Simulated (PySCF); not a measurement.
Isomers of C4H5F3O2Si, mass 170.001 u with the commonest isotopes. Level of theory: PBE0/pcSseg-1 in PySCF (dipole) on a GFN2-xTB geometry, gas phase. One conformer each, none proved a minimum here; rigid rotors.

Question: Order these by dipole moment, largest first.
A. `[O:1]=[CH:2][O:3][SiH2:4][CH2:5][C:6]([F:7])=[C:8]([F:9])[F:10]` with O1–C2–O3–Si4 0°, C2–O3–Si4–C5 179°, O3–Si4–C5–C6 -179°, Si4–C5–C6–F7 -63°
B. `[O:1]=[CH:2][O:3]/[C:4]([SiH3:5])=[CH:6]\[C:7]([F:8])([F:9])[F:10]` with O1–C2–O3–C4 0°, C2–O3–C4–Si5 0°
C. `[O:1]=[CH:2][SiH2:3][CH2:4][C:5](=[O:6])[C:7]([F:8])([F:9])[F:10]` with O1–C2–Si3–C4 153°, C2–Si3–C4–C5 59°, Si3–C4–C5–O6 -80°

Answer: C (2.87 D), A (2.31 D), B (1.37 D).

Question: Order these by out-of-plane moment Σ m c² = (Ia + Ib − Ic)/2, smallest first.
A. `[O:1]=[CH:2][SiH2:3][CH2:4][C:5](=[O:6])[C:7]([F:8])([F:9])[F:10]` with O1–C2–Si3–C4 153°, C2–Si3–C4–C5 59°, Si3–C4–C5–O6 -80°
B. `[O:1]=[CH:2][O:3]/[C:4]([SiH3:5])=[CH:6]\[C:7]([F:8])([F:9])[F:10]` with O1–C2–O3–C4 0°, C2–O3–C4–Si5 0°
C. `[O:1]=[CH:2][O:3][SiH2:4][CH2:5][C:6]([F:7])=[C:8]([F:9])[F:10]` with O1–C2–O3–Si4 0°, C2–O3–Si4–C5 179°, O3–Si4–C5–C6 -179°, Si4–C5–C6–F7 -63°

Answer: B (47.10 u·Å²), C (47.82 u·Å²), A (83.54 u·Å²).

Question: Order these by rotational constant B, largest first.
A. `[O:1]=[CH:2][SiH2:3][CH2:4][C:5](=[O:6])[C:7]([F:8])([F:9])[F:10]` with O1–C2–Si3–C4 153°, C2–Si3–C4–C5 59°, Si3–C4–C5–O6 -80°
B. `[O:1]=[CH:2][O:3][SiH2:4][CH2:5][C:6]([F:7])=[C:8]([F:9])[F:10]` with O1–C2–O3–Si4 0°, C2–O3–Si4–C5 179°, O3–Si4–C5–C6 -179°, Si4–C5–C6–F7 -63°
C. `[O:1]=[CH:2][O:3]/[C:4]([SiH3:5])=[CH:6]\[C:7]([F:8])([F:9])[F:10]` with O1–C2–O3–C4 0°, C2–O3–C4–Si5 0°

Answer: C (668.4 MHz), A (595.5 MHz), B (434.5 MHz).

```csv
SMILES,point group,Ia (u·Å²),Ib (u·Å²),Ic (u·Å²),κ,μa (D),μb (D),μc (D)
O=CO[SiH2]CC(F)=C(F)F,C1,173.75,1163.15,1241.27,-0.98,0.40,1.22,1.93
O=C[SiH2]CC(=O)C(F)(F)F,C1,226.54,848.62,908.07,-0.95,0.59,2.40,1.46
O=CO/C([SiH3])=C\C(F)(F)F,Cs,228.80,756.16,890.76,-0.88,1.34,0.29,0.00
```

Time and hardware: 3 timed runs behind this (PBE0/pcSseg-1 NMR shielding; inputs of 15 atoms) took 66 s to 2.4 min of wall time each, on one thread of Arm Neoverse N1 or Intel Xeon at 2.5 GHz. The hosts were shared, so the times are rough.
